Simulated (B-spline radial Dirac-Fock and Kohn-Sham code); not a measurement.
# Magnetic form factor of the 5d shell of Po¹²⁺

System: Po¹²⁺ in the configuration [Xe] 4f14 5d4.

The computed values come from a radial B-spline solver: Dirac-Fock densities. ⟨j_K⟩ is the integral of the 5d radial density with the spherical Bessel function j_K(4πsr), s = sin θ/λ.

| s (Å⁻¹) | ⟨j0⟩ | ⟨j2⟩ | ⟨j4⟩ |
| --- | --- | --- | --- |
| 0 | 1.0000 | 0.0000 | 0.0000 |
| 0.05 | 0.9789 | 0.0084 | 0.0000 |
| 0.1 | 0.9178 | 0.0324 | 0.0004 |
| 0.15 | 0.8232 | 0.0682 | 0.0018 |
| 0.2 | 0.7048 | 0.1107 | 0.0053 |
| 0.25 | 0.5735 | 0.1538 | 0.0118 |
| 0.3 | 0.4406 | 0.1921 | 0.0217 |
| 0.35 | 0.3158 | 0.2211 | 0.0350 |
| 0.4 | 0.2063 | 0.2382 | 0.0510 |
| 0.45 | 0.1168 | 0.2425 | 0.0686 |
| 0.5 | 0.0489 | 0.2346 | 0.0861 |
| 0.6 | -0.0262 | 0.1915 | 0.1157 |
| 0.7 | -0.0404 | 0.1306 | 0.1308 |
| 0.8 | -0.0223 | 0.0720 | 0.1288 |
| 0.9 | 0.0046 | 0.0278 | 0.1127 |
| 1 | 0.0269 | 0.0013 | 0.0887 |
| 1.1 | 0.0396 | -0.0099 | 0.0627 |
| 1.2 | 0.0429 | -0.0103 | 0.0392 |
| 1.4 | 0.0319 | 0.0028 | 0.0077 |
| 1.6 | 0.0148 | 0.0160 | -0.0034 |

Radial moments of the shell: ⟨r²⟩ = 1.157, ⟨r⁴⟩ = 1.924, ⟨r⁶⟩ = 4.301 in powers of bohr.
